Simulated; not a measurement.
The numbers below are computed, except where a source is named.
All-electron atom: Pu17+ in [Xe] 4f14 5d9.

Level of theory: non-relativistic Kohn-Sham, LB94 model potential, spin-polarised, spherical densities, point nucleus; open shells are filled with parallel spins first (spin-orbit coupling, left out, can overturn this in heavy ions); relativity is left out, which matters for an element this heavy (a radial shooting solver on a logarithmic mesh with Libxc functionals).

Energy parts (eV):
kinetic: 733784.54
electron-nucleus: -1714364.89
Hartree: 259757.30
(The LB94 potential has no energy functional, so no total or exchange-correlation energy is given.)

Orbitals (lengths in bohr, moments of r in powers of bohr; r(max) is where P^2 peaks; r(90%) holds 90 % of the orbital's charge):
orbital  occ.  eigenvalue (eV)      <r>      <r^2>  r(90%)   r(max)
1s up       1        -105621.4  0.01607  0.0003450  0.0285  0.01068
1s down     1        -105621.4  0.01607  0.0003450  0.0285  0.01068
2s up       1        -18692.29  0.06720   0.005287   0.103  0.05772
2s down     1        -18692.16  0.06720   0.005287   0.103  0.05772
2p up       3        -18117.31  0.05663   0.003877  0.0912  0.04465
2p down     3        -18117.23  0.05663   0.003877  0.0912  0.04464
3s up       1        -5001.097   0.1669    0.03171   0.243   0.1558
3s down     1        -5001.049   0.1669    0.03171   0.243   0.1558
3p up       3        -4716.520   0.1582    0.02888   0.235   0.1459
3p down     3        -4716.442   0.1582    0.02888   0.235   0.1459
3d up       5        -4182.845   0.1369    0.02180   0.211   0.1135
3d down     5        -4182.678   0.1369    0.02180   0.211   0.1135
4s up       1        -1523.076   0.3549     0.1414   0.504   0.3391
4s down     1        -1522.962   0.3550     0.1415   0.504   0.3391
4p up       3        -1390.158   0.3537     0.1415   0.508   0.3355
4p down     3        -1390.039   0.3538     0.1415   0.508   0.3355
4d up       5        -1141.761   0.3486     0.1392   0.513   0.3225
4d down     5        -1141.636   0.3486     0.1393   0.513   0.3225
4f up       7        -797.4005   0.3322     0.1282   0.510   0.2712
4f down     7        -797.3025   0.3323     0.1282   0.510   0.2712
5s up       1        -574.6751   0.7118     0.5642   0.997   0.6851
5s down     1        -574.2209   0.7114     0.5635   0.997   0.6847
5p up       3        -521.1511   0.7352     0.6037    1.04   0.7030
5p down     3        -520.6545   0.7347     0.6030    1.04   0.7025
5d up       5        -425.8446   0.7903     0.7021    1.13   0.7442
5d down     4        -425.2830   0.7898     0.7013    1.13   0.7436

The highest occupied level is 5d down at -425.28 eV. The spin density at the nucleus is -0.832 e/bohr^3 (1s 0.050, 2s -0.484, 3s 0.218, 4s 0.880, 5s -1.496). The density falls to 0.001 e/bohr^3 at r = 1.88 bohr. Spin moment in Bohr magnetons: 1.

The run behind this needed 0.43 s of wall time on one thread (processor not recorded).
